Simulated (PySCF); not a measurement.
These compounds are isomers of formula C5H9NOSi.

A. SMILES C(N[C@@H](C#C)C)(=O)[SiH3]
B. SMILES N#C[C@@H]1COCC[SiH2]1
C. SMILES C1[Si@H](N=C)C[C@H]1C=O
D. `CC(=O)[SiH2]N1C=CC1`
E. SMILES CO[SiH2]N1C=CC=C1

Spectrum 1. ¹H NMR (300 MHz, computed): δ 5.54 (m, 1H), 5.28 (br s, 1H), 4.00 (s, 3H), 1.69 (d, 1H), 1.35 (d, 3H). ¹³C{¹H} NMR (computed): δ 177.9 (C), 89.9 (C), 77.2 (CH), 34.2 (CH), 26.1 (CH3).

Spectrum 2. ¹H NMR (300 MHz, computed): δ 6.74 (m, 2H), 6.66 (m, 2H), 5.32 (s, 2H), 4.00 (s, 3H). ¹³C{¹H} NMR (computed): δ 124.0 (CH), 117.8 (CH), 53.3 (CH3).

Spectrum 3. ¹H NMR (300 MHz, computed): δ 6.49 (d, 1H), 5.63 (m, 1H), 5.23 (s, 2H), 4.64 (m, 2H), 2.42 (s, 3H). ¹³C{¹H} NMR (computed): δ 243.7 (C), 147.7 (CH), 116.4 (CH), 60.1 (CH2), 40.1 (CH3).

Spectrum 4. ¹H NMR (300 MHz, computed): δ 10.38 (d, 1H), 8.72 (m, 1H), 8.68 (m, 1H), 5.62 (m, 1H), 3.39 (m, 1H), 1.76 (m, 2H), 1.52 (m, 2H). ¹³C{¹H} NMR (computed): δ 210.3 (CH), 173.7 (CH2), 44.5 (CH), 16.8 (CH2).

Spectrum 5. ¹H NMR (300 MHz, computed): δ 4.67 (m, 1H), 4.55 (m, 1H), 4.43 (m, 1H), 4.34 (m, 1H), 3.47 (m, 1H), 3.47 (m, 1H), 1.98 (m, 1H), 1.11 (m, 1H), 0.56 (m, 1H). ¹³C{¹H} NMR (computed): δ 123.0 (C), 73.4 (CH2), 71.3 (CH2), 10.9 (CH2), 10.4 (CH).

PySCF calculation with coordinates at the GFN2-xTB level and shielding tensors at PBE0/pcSseg-1 (GIAO); single conformer, isolated molecule, rapidly exchanging positions averaged, no relativistic terms.

Referencing at the same level of theory: ¹H (31.72 ppm) and ¹³C (186.93 ppm) vs TMS. Where no couplings were computed, multiplicities follow the n + 1 count of equivalent neighbours, and m marks all less simple cases (inequivalent or close neighbours, rings, F or P nearby). Acid and N–H amide carbonyl carbons lie up to 10 ppm further downfield in solution (hydrogen bonding). Shifts are as computed. Against solution values, carbons near 30 ppm lie about +3 ppm off and those near 130 ppm about +5 ppm. Of 1309 compounds with measured shifts, 239 miss one by over three times the rms of a fit or turn the order of signals round; such compounds aren't used in these exercises. OH and NH positions are gas-phase values without hydrogen bonding to other molecules.

Task: Match each spectrum to its structure.

Result: 1–A, 2–E, 3–D, 4–C, 5–B.

- Spectrum 1 (A): 5 ¹³C signals; δC 89.9 is an alkyne carbon; δC 77.2 is a terminal alkyne carbon.
- Spectrum 2 (E): 3 ¹³C signals; δC 53.3 is a methyl carbon bonded to O; δH 6.74 is the hydrogen on an aromatic CH next to a ring nitrogen.
- Spectrum 3 (D): 5 ¹³C signals; δC 147.7 is an alkene carbon bearing nitrogen; δC 60.1 is an allylic sp3 CH2 bonded to N.
- Spectrum 4 (C): 4 ¹³C signals; δC 210.3 is an aldehyde carbonyl carbon; δC 44.5 is an sp3 CH α to a carbonyl.
- Spectrum 5 (B): 5 ¹³C signals; δC 123.0 is a nitrile carbon; δC 73.4 is an sp3 CH2 bonded to O.

Run times: 5 timed runs behind this (PBE0/pcSseg-1 NMR shielding; inputs of 17 atoms) needed 54 to 64 s of wall time each (median 56 s), on one thread of AMD EPYC or Arm Neoverse N1. The hosts were shared, so the times are rough.
